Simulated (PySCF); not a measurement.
AlH5O3S, neutral, multiplicity 1. Atoms are numbered in the order given.

```xyz
10

Al     0.5759     0.1696    -0.3172
O      0.5198     1.7714     0.3147
H      1.2409     2.1053     0.8565
O      1.9095    -0.7854     0.1815
H      2.1120    -1.6396    -0.2089
O     -0.2674    -0.1272    -1.7980
H     -0.0339     0.3461    -2.6023
S     -1.5205    -0.6309     0.9650
H     -1.6536     0.6770     1.2931
H     -2.1197    -0.4692    -0.2404
```

Coordinates come from a B3LYP-D3(BJ)/def2-SVP optimisation. The structure was generated by enumeration; whether it is a known compound was not checked. Other conformers were not sampled.

Calculation: PySCF with B3LYP/pcSseg-1.

GIAO shieldings, no solvent; atoms listed in one row are averaged. δ = σ(ref) − σ: ¹⁷O against H2O (σ = 333.8 ppm); ¹H against TMS (σ = 31.68 ppm); ³³S against H2S (σ = 695.8 ppm), references at their B3LYP-D3(BJ)/def2-TZVP geometries, non-relativistic.

Question: Estimate the chemical shifts. (Estimate from the structure and the level; the computed values follow.)

Answer: 
```json
[
 {"nucleus": "¹⁷O", "atoms": "O6", "count": "1", "δ (ppm)": "28.9"},
 {"nucleus": "¹⁷O", "atoms": "O2", "count": "1", "δ (ppm)": "26.2"},
 {"nucleus": "¹⁷O", "atoms": "O4", "count": "1", "δ (ppm)": "25.1"},
 {"nucleus": "¹H", "atoms": "H10", "count": "1", "δ (ppm)": "3.71"},
 {"nucleus": "¹H", "atoms": "H9", "count": "1", "δ (ppm)": "3.18"},
 {"nucleus": "¹H", "atoms": "H5", "count": "1", "δ (ppm)": "1.36"},
 {"nucleus": "¹H", "atoms": "H3", "count": "1", "δ (ppm)": "1.27"},
 {"nucleus": "¹H", "atoms": "H7", "count": "1", "δ (ppm)": "0.98"},
 {"nucleus": "³³S", "atoms": "S8", "count": "1", "δ (ppm)": "44.4"}
]
```
